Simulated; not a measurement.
The nuclear charge of the plutonium ion Pu2+ is varied continuously with 92 electrons held in [Rn] 5f6. Calculated with a radial shooting solver on a logarithmic mesh with Libxc functionals: scalar-relativistic Kohn-Sham, r2SCAN, spin-polarised, spherical densities, finite nucleus; open shells are filled with parallel spins first (spin-orbit coupling, left out, can overturn this in heavy ions); meta-GGA in the generalised Kohn-Sham scheme; Fermi nuclear charge, rms radius 5.8948 fm. By the Hellmann-Feynman theorem dE/dZ = E(electron-nucleus)/Z, the electronic potential at the nucleus (averaged over a nucleus of fixed radius). The scalar-relativistic energy here is not variational (the density holds large components alone), so the two differ by a part that grows with Z.

Z	E (hartree)	E(electron-nucleus)/Z (hartree)	HOMO	e(HOMO) (eV)	<r> HOMO (bohr)
93.6	-29229.8819	-792.279	5f	-11.151	1.430
93.8	-29390.7470	-795.162	5f	-13.664	1.390
94	-29552.2079	-798.050	5f	-16.304	1.355
94.2	-29714.2659	-800.943	5f	-19.059	1.324
94.4	-29876.9220	-803.841	5f	-21.919	1.296
94.6	-30040.1778	-806.746	5f	-24.877	1.270
94.8	-30204.0346	-809.657	5f	-27.928	1.247
95	-30368.4938	-812.575	5f	-31.068	1.225

The central difference of E at Z = 94 is -808.797 hartree, to compare with the third column; the second derivative is -14.9 hartree.

Run times: 8 timed runs behind this took 0.29 to 0.31 s of wall time each (median 0.3 s), on one thread (processor not recorded).
